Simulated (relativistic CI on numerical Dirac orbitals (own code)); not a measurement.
## No4+: 4f photoemission

Computed with this model: Dirac-Coulomb-Breit CI, orbitals from a KLI potential per configuration, model QED (radiative potential, 1s self-energy scaled to tabulated hydrogen-like ionisation energies), multiplet model of photoemission in the sudden approximation, unscaled Slater integrals; configurations [Rn] 5f12 → [Xe] 4f13 5d10 5f12 6s2 6p6; 300 K; Lorentzian 0.35 eV and Gaussian 0.6 eV FWHM. Energies are those of the free ion, without screening or charge transfer. The energies are binding energies and can lie tens of eV above those of solids. S is read from ⟨S²⟩ = S(S + 1).

Field parameters in Wybourne normalisation. The field is a parameter set, without covalency.

Computed curve for D4h, B20 = 7340, B40 = -2970, B44 = 1310, B60 = 360, B64 = 900 cm⁻¹, scaled to 100 at the maximum (points under 2 are left out and the grid is thinned):

```csv
Energy (eV),Intensity
679.6,2.1
679.9,2.8
680.2,4.1
680.5,6.9
680.8,15.1
681.1,36.9
681.5,75.2
681.8,93.4
682.1,99.9
682.4,96.1
682.7,72.1
683.0,40.9
683.3,23.2
683.6,17.3
683.9,13.0
684.2,9.3
684.5,7.3
684.8,6.0
685.2,4.6
685.5,4.7
685.8,6.6
686.1,13.7
686.4,24.6
686.7,24.5
687.0,14.7
687.3,10.5
687.6,12.1
687.9,13.5
688.2,13.4
688.5,13.4
688.9,12.2
689.2,9.6
689.5,7.3
689.8,7.1
690.1,7.2
690.4,7.0
690.7,7.2
691.0,6.0
691.3,3.6
691.6,2.1
702.2,2.7
702.5,4.5
702.9,13.2
703.2,30.0
703.5,40.8
703.8,40.0
704.1,55.0
704.4,71.8
704.7,60.0
705.0,43.2
705.3,49.8
705.6,61.9
705.9,51.0
706.2,33.9
706.6,16.7
706.9,8.7
707.2,5.0
707.5,3.5
707.8,2.7
708.1,2.2
```

The ground state has S = 0.98, and the centroid lies at 692.50 eV.
